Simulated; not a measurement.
Reactions of CH5B2ClO (`BB(Cl)OC`).

Calculated with an electronic-structure code (gas phase, PBE0-D4/def2-TZVP geometries, no zero-point term in ΔE). CCSD(T)/CBS adds triple-zeta CCSD(T) − MP2 to the extrapolated MP2 energy (def2 sets, frozen cores). This one scheme is used for every species. Functionals use def2-TZVPP. For Ge outer-core shells are correlated without core-valence functions, which leaves a few kJ/mol of doubt a bond. Scalar relativity is left out up to krypton. Each species was taken in one conformer, which may not be the lowest. Close contacts that the SMILES don't draw, and that count in the energies: S···B 2.17 Å in `BC=S`.

```json
{"reaction": "`BB(Cl)OC` + `C[SiH](F)P` → `COBCl` + `BP[SiH](C)F`", "CCSD/CBS(def2) (kcal/mol)": "-15.6", "ωB97X-V (kcal/mol)": "-15.3", "PBE-D4 (kcal/mol)": "-16.4"}
{"reaction": "`BB(Cl)OC` + CH₄ → `BB(C)OC` + HCl", "CCSD/CBS(def2) (kcal/mol)": "23.4", "ωB97X-V (kcal/mol)": "23.9", "PBE-D4 (kcal/mol)": "24.4"}
{"reaction": "`BB(Cl)OC` + H–F → `BB(F)OC` + HCl", "CCSD/CBS(def2) (kcal/mol)": "-11.3", "ωB97X-V (kcal/mol)": "-12.2", "PBE-D4 (kcal/mol)": "-9.2"}
{"reaction": "`BB(Cl)OC` + H₂O → `COB(O)Cl` + BH₃", "CCSD/CBS(def2) (kcal/mol)": "-32.8", "ωB97X-V (kcal/mol)": "-33.4", "PBE-D4 (kcal/mol)": "-29.1"}
{"reaction": "`BB(Cl)OC` + `[CH3][GeH]([F])[Cl]` → `COB(Cl)Cl` + `[BH2][GeH]([CH3])[F]`", "CCSD/CBS(def2) (kcal/mol)": "0.2", "ωB97X-V (kcal/mol)": "1.1", "PBE-D4 (kcal/mol)": "0.7"}
{"reaction": "`BB(Cl)OC` + `C=S` → `BC=S` + `COBCl`", "CCSD/CBS(def2) (kcal/mol)": "-10.5", "ωB97X-V (kcal/mol)": "-11.4", "PBE-D4 (kcal/mol)": "-15.8"}
{"reaction": "`BB(Cl)OC` + H–F → `COB(F)Cl` + BH₃", "CCSD/CBS(def2) (kcal/mol)": "-35.6", "ωB97X-V (kcal/mol)": "-36.6", "PBE-D4 (kcal/mol)": "-32.1"}
{"reaction": "`BB(Cl)OC` + `OB[SiH2][AlH2]` → `BOB[SiH2][AlH2]` + `COBCl`", "CCSD/CBS(def2) (kcal/mol)": "-32.4", "ωB97X-V (kcal/mol)": "-31.8", "PBE-D4 (kcal/mol)": "-31.6"}
{"reaction": "`BB(Cl)OC` + `CC[Si]C` → `BB(C)OC` + `CC[Si]Cl`", "CCSD/CBS(def2) (kcal/mol)": "-12.2", "ωB97X-V (kcal/mol)": "-12.2", "PBE-D4 (kcal/mol)": "-12.2"}
{"reaction": "`BB(Cl)OC` + H₂ → `COBCl` + BH₃", "CCSD/CBS(def2) (kcal/mol)": "-9.6", "ωB97X-V (kcal/mol)": "-8.6", "PBE-D4 (kcal/mol)": "-4.7"}
```

(1) Give the CCSD(T)/CBS values in the same order. (An estimate is asked.)

Largest T1 diagnostic: 0.021, for `BC=S`.

Answers

(1) The calculation gave: -16.3, 23.8, -10.4, -32.3, 0.0, -12.1, -34.8, -32.3, -12.0, -8.5 kcal/mol.

Wall-clock times of runs on species here (2 to 13 atoms): PBE-D4/def2-TZVPP single point (23 runs), 0.1 to 4.2 s each on 2 to 4 threads; PBE0-D4/def2-TZVPP single point (23 runs), 0.05 to 4.6 s each on 2 to 4 threads; wB97X-V/def2-TZVPP single point (23 runs), 0.15 to 13 s each on 2 to 4 threads; PBE0-D4/def2-TZVP relaxation (23 runs), 0.15 s to 2.9 min each on 2 to 4 threads, plus one NVIDIA H100 GPU for one of the runs; CCSD(T)/def2-TZVPP single point (23 runs), 0.1 s to 4.8 min each on 2 to 4 threads, plus one NVIDIA H100 GPU for one of the runs; PBE0-D4/def2-TZVP vibrational analysis (19 runs), 0.15 s to 2.9 min each on 2 to 4 threads. They ran on various AMD EPYC, Arm Neoverse and Intel Xeon processors (where recorded). Some hosts and some GPUs were shared, and the program was a development build.
